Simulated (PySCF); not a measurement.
ClGaH2. Atoms are numbered in the order given.

```xyz
4

Ga     0.0000     0.0000    -0.7101
H      0.0000    -1.4105    -1.3691
H      0.0000     1.4105    -1.3691
Cl     0.0000     0.0000     1.4560
```
Charge 0, spin multiplicity 1.

Geometry: B3LYP-D3(BJ)/def2-TZVP.

These are HF/def2-TZVPD (PySCF) values and carry that method's errors.

Mulliken values depend strongly on the basis, most of all with diffuse functions as here. ESP charges are fitted to the potential on shells at 1.4 to 2.0 van der Waals radii. Atomic charges (e):

```json
[
 {"atom": "Ga1", "IAO": "0.77", "Mulliken": "0.88", "ESP fit": "0.81", "meta-Löwdin": "0.61"},
 {"atom": "H2", "IAO": "-0.19", "Mulliken": "-0.22", "ESP fit": "-0.22", "meta-Löwdin": "-0.11"},
 {"atom": "H3", "IAO": "-0.19", "Mulliken": "-0.22", "ESP fit": "-0.22", "meta-Löwdin": "-0.11"},
 {"atom": "Cl4", "IAO": "-0.40", "Mulliken": "-0.45", "ESP fit": "-0.37", "meta-Löwdin": "-0.38"}
]
```
